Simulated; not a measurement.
Question: Spin polarisation of the 5f3 shell in the uranium ion U+. Start: [Rn] 5f(up 1.5, down 1.5) 7s2; electrons of 5f are moved from spin down to spin up, other shells keep equal spins. Calculated with a radial shooting solver on a logarithmic mesh with Libxc functionals: scalar-relativistic Kohn-Sham, PBE, spin-polarised, spherical densities, point nucleus. Estimate the energy gained and the exchange splitting at a moment of 3 Bohr magnetons.

Answer: At moment 3 the spin-polarisation energy is -1.215 eV and the 5f exchange splitting 1.619 eV, that is 0.540 eV per Bohr magneton; E = -I m^2/4 would give I = 0.540 eV.

Time and hardware: two timed runs behind this took 0.4 s of wall time each, on one thread (processor not recorded).
